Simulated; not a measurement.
Species: C6H6N (charge 0, doublet). It need not be the lowest isomer of its formula. 
Coordinates optimised at B3LYP-D3(BJ)/def2-TZVP:
SMILES: C1CCC(=[C]1)C#N
```xyz
13

C     -1.5893    -0.9415     0.5736
C     -1.8710     0.5855     0.4097
C     -0.5004     1.0872     0.1514
C      0.4312     0.1846    -0.1146
C     -0.2023    -1.2068    -0.0683
C      1.7899     0.4059    -0.4484
N      2.9026     0.5319    -0.7231
H     -2.3750    -1.5484     0.1266
H     -1.5474    -1.1779     1.6363
H     -2.3346     1.0252     1.2930
H     -2.5236     0.8013    -0.4416
H      0.3983    -1.9083     0.5108
H     -0.2842    -1.6044    -1.0832
```
Charge 0, spin multiplicity 2.

Atomisation energy built up term by term with the program (kcal/mol; UHF references for open shells; valence terms freeze the core; atomic spin-orbit terms are left out). CBS(X,Y): correlation extrapolated as X^-3; Hartree-Fock from the larger set.

The UHF reference is spin-contaminated (<S^2> 0.37 over the pure value in the largest basis). 

```json
[
 {"term": "Hartree-Fock", "basis": "cc-pVQZ", "kcal/mol": "[?]"},
 {"term": "CCSD correlation", "basis": "CBS(cc-pVTZ,cc-pVQZ)", "kcal/mol": "350.93"},
 {"term": "(T)", "basis": "CBS(cc-pVTZ,cc-pVQZ)", "kcal/mol": "[?]"},
 {"term": "core correlation", "basis": "cc-pwCVTZ", "kcal/mol": "7.15"},
 {"term": "scalar relativity (X2C)", "basis": "cc-pVTZ-DK against cc-pVTZ", "kcal/mol": "-1.10"},
 {"term": "sum: De", "basis": "", "kcal/mol": "[?]"}
]
```

**Question.** Fill in the missing entries.

**Answer.** 
- Hartree-Fock, kcal/mol: 1014.00
- (T), kcal/mol: 29.69
- sum: De, kcal/mol: 1400.7
